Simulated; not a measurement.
Results of a calculation; reference values are marked as such.
Question: The curium ion Cm3+, configuration [Hg] 5f7.25 6p5.75 (fractional occupations, a model configuration). Level of theory: non-relativistic Kohn-Sham, RPBE, spin-polarised, spherical densities, point nucleus; open shells are filled with parallel spins first (spin-orbit coupling, left out, can overturn this in heavy ions); relativity is left out, which matters for an element this heavy (a radial shooting solver on a logarithmic mesh with Libxc functionals). Some entries of the table are withheld. Estimate them.

orbital,occ.,eigenvalue (hartree),<r> (bohr),<r^2> (bohr^2)
1s up,1,-4034.085,0.01575,0.0003312
1s down,1,-4034.085,0.01575,0.0003312
2s up,1,-706.4741,0.06580,0.005069
2s down,1,-706.4711,0.06580,0.005069
2p up,3,-684.5238,0.05546,0.003718
2p down,3,-684.5220,0.05546,0.003718
3s up,1,-181.1771,0.1633,0.03035
3s down,1,-181.1341,0.1633,0.03034
3p up,3,-170.3457,0.1547,0.02762
3p down,3,-170.3063,0.1547,0.02762
3d up,5,-150.1240,0.1338,0.02081
3d down,5,-150.0952,0.1338,0.02081
4s up,1,-47.35069,0.3457,0.1343
4s down,1,-47.33548,0.3457,0.1343
4p up,3,-42.27587,0.3444,0.1342
4p down,3,-42.25941,0.3443,0.1342
4d up,5,-32.79871,0.3389,0.1318
4d down,5,-32.77842,0.3389,0.1317
4f up,7,-19.60980,0.3225,0.1208
4f down,7,-19.57683,0.3224,0.1207
5s up,1,-11.09662,0.7061,0.5563
5s down,1,-10.95332,0.7041,0.5532
5p up,3,-9.08033,0.7334,0.6026
5p down,3,-8.93023,0.7311,0.5991
5d up,5,-5.52794,0.8066,0.7373
5d down,5,-5.36486,0.8042,0.7335
6s up,1,-2.31924,1.558,2.704
6s down,1,-2.20799,1.587,2.806
6p up,3,-1.74088,(1),3.346
6p down,2.75,-1.65195,(2),3.506
5f up,7,-1.42721,1.105,1.452
5f down,0.25,-1.26482,1.130,1.537
6d up,0,-0.90263,2.325,6.127
6d down,0,-0.85923,2.406,6.558
7s up,0,-0.74725,3.470,13.30
7s down,0,-0.72820,3.536,13.81

Answer: 
(1) 6p up <r> (bohr): 1.729
(2) 6p down <r> (bohr): 1.770

Cost: the run behind this took 0.31 s of wall time on one thread (processor not recorded).
